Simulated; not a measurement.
Species: Po XX. Configuration: [Kr] 4d10 4f14 5s2 5p3.

Method: non-relativistic Kohn-Sham, LB94 model potential, spin-polarised, spherical densities, point nucleus; open shells are filled with parallel spins first (spin-orbit coupling, left out, can overturn this in heavy ions); relativity is left out, which matters for an element this heavy; computed with a radial shooting solver on a logarithmic mesh with Libxc functionals.

Energy parts (eV):
part                   energy
kinetic             560021.91
electron-nucleus  -1302786.04
Hartree             193388.98
(The LB94 potential has no energy functional, so no total or exchange-correlation energy is given.)

Orbitals (lengths in bohr, moments of r in powers of bohr):
orbital  occ.  eigenvalue (eV)      <r^2>       <r^4>
1s up       1        -83735.21  0.0004328   4.716e-07
1s down     1        -83735.19  0.0004328   4.716e-07
2s up       1        -14578.37   0.006690  0.00007487
2s down     1        -14578.02   0.006690  0.00007487
2p up       3        -14077.98   0.004922  0.00004662
2p down     3        -14077.38   0.004922  0.00004662
3s up       1        -3852.022    0.04087    0.002476
3s down     1        -3851.612    0.04088    0.002476
3p up       3        -3610.372    0.03746    0.002168
3p down     3        -3609.907    0.03746    0.002169
3d up       5        -3158.136    0.02860    0.001415
3d down     5        -3157.760    0.02860    0.001414
4s up       1        -1205.106     0.1902     0.05140
4s down     1        -1204.850     0.1906     0.05163
4p up       3        -1097.365     0.1927     0.05391
4p down     3        -1097.173     0.1932     0.05417
4d up       5        -897.7457     0.1958     0.05887
4d down     5        -897.7035     0.1964     0.05918
4f up       7        -625.2993     0.1958     0.06834
4f down     7        -625.3456     0.1964     0.06864
5s up       1        -526.5788     0.7499      0.7641
5s down     1        -526.1192     0.7419      0.7486
5p up       3        -484.2028     0.8037      0.8843
5p down     0        -483.4093     0.7944      0.8657

The highest occupied level is 5p up at -484.20 eV. The electron density at the nucleus is 4.266e+05 e/bohr^3. Summed over all electrons, <r^2> = 10.79 bohr^2, which gives a Langevin (diamagnetic) susceptibility term of -8.54 x 10^-6 cm^3/mol. The spin density at the nucleus is -3.467 e/bohr^3 (1s -1.387, 2s 1.396, 3s 1.000, 4s 3.030, 5s -7.505). Spin moment in Bohr magnetons: 3. For comparison, the ionisation energy in NIST's Atomic Spectra Database is 502 eV (theoretical). In exact Kohn-Sham theory the highest level is minus the ionisation energy; the functional's error, spin-orbit coupling or QED terms that a run lacks, the filling of open shells and the uncertainty of a tabulated value can all part the two. The density falls to 0.001 e/bohr^3 at r = 1.81 bohr.

Cost: the calculation behind this needed 0.16 s on one thread (processor not recorded).
